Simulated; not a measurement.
**Reading a saddle point**

A first-order saddle point of CH$_{5}$InS, singlet, PBE0-D4/def2-TZVP, with one imaginary mode of 1529i cm⁻¹:

```xyz
8
angstrom
In -0.0785 -0.5541 -0.3771
H -0.5042 0.6945 -1.9330
S -0.4795 -1.9857 -2.1284
H -0.5772 -0.2834 -2.3305
C 0.3564 0.4063 1.4625
H -0.5344 0.9361 1.7994
H 1.1646 1.1193 1.3017
H 0.6526 -0.3329 2.2053
```

Program: an electronic-structure code. Basis: def2-TZVPP and def2-QZVPP. Cores are frozen in the correlated methods. Filled d shells of the heavier atoms are correlated. Core potentials replace the inner electrons of the atoms past krypton. The def2 sets are not built for correlating such inner shells, so the correlated values are less sure here. Extrapolation: Hartree–Fock as exp(−7.88 √X), correlation as X^−2.97.

Task: Which contacts change along the imaginary mode, and what lies on either side? (Judge from chemistry; the calculation decides.)

Result: The calculation gives: The step is CH₅InS ([CH3][InH][SH]) → CH₃InS ([CH3][In][S]) + H₂, with the molecules in contact on both sides. Shortening one way: H2–H4; lengthening the same way: In1–H2, S3–H4.
```json
{"pair": "H2–H4", "one side (Å)": "3.25", "saddle (Å)": "1.06", "other side (Å)": "0.75"}
{"pair": "In1–H2", "one side (Å)": "1.72", "saddle (Å)": "2.04", "other side (Å)": "3.40"}
{"pair": "S3–H4", "one side (Å)": "1.34", "saddle (Å)": "1.72", "other side (Å)": "3.73"}
```

Task: Which side is lower, and how far does the saddle lie above each? (Judge from chemistry; the value comes from the calculation.)

Result: The calculation gives: The side with In1–H2, S3–H4 short is lower by 0.648 eV; the saddle lies 2.033 eV above it and 1.384 eV above the other (CCSD(T) at an estimated basis limit (MP2 extrapolated from triple and quadruple zeta, plus CCSD(T) − MP2 in triple zeta); electronic energies).

The T1 diagnostic stays at or below 0.018.

Labels in which every atom is bracketed show which atoms are joined, not bond orders.

For scale, one of the runs: CCSD(T)/def2-TZVPP, 193 basis functions, launched by `dft run in.yaml --threads 4 --pin off --events-out ev --progress --plain --max-ram 9574MiB`. Time: 56 s of wall clock on 4 CPU threads of an Intel Xeon; the host was shared. Peak host memory: 2.3 GiB.
